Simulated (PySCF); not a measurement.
## [ThH3(H2O)]+ at several levels of theory

Computed with PySCF 2.14.0 (density fitting, no spin-orbit coupling) at the geometry relaxed with PBE0:

```xyz
7
[ThH3(H2O)]+ (singlet)
Th    0.1573   -0.1122    0.1122
H     1.2821    1.0475    1.3054
H    -1.0579   -1.2430    1.2430
H     1.2821   -1.3054   -1.0475
O    -1.3202    1.3088   -1.3088
H    -1.6647    2.1935   -1.0970
H    -1.6647    1.0970   -2.1935
```

```csv
level,basis,state,HOMO (eV),gap (eV),charge on Th1 (e),population of f-type functions on Th1 (core shells left out),dipole about the centre of mass (D),largest force component (eV/Å)
PBE0,"Th Stuttgart RSC 1997 with ECP60, H def2-SVP, O def2-SVP",singlet,-12.23,5.76,1.03,0.38,7.07,0.01
revPBE,the same,singlet,-10.98,3.24,0.95,0.43,6.96,0.44
PBE0,"Th Stuttgart RSC 1997 with ECP60, H def2-TZVP, O def2-TZVP",singlet,-12.26,5.76,1.17,0.35,7.01,0.19
```

Charges are Mulliken's, which hang on the basis. The relaxation used the grid (50, 194), these runs (75, 302) or, all-electron (x2c bases, spin-free X2C Hamiltonian), (99, 590).

(1) What does wB97X with Th Stuttgart RSC 1997 with ECP60, H def2-SVP, O def2-SVP give here?

No other spin state of this charge was computed.

Results:

(1) state singlet, HOMO (eV) -14.60, gap (eV) 10.25, charge on Th1 (e) 1.09, population of f-type functions on Th1 (core shells left out) 0.38, dipole about the centre of mass (D) 7.29, largest force component (eV/Å) 0.08. Time: 15 s on 2 threads of Intel(R) Xeon(R) Platinum 8488C (Sapphire Rapids) (shared host), from an already converged density.
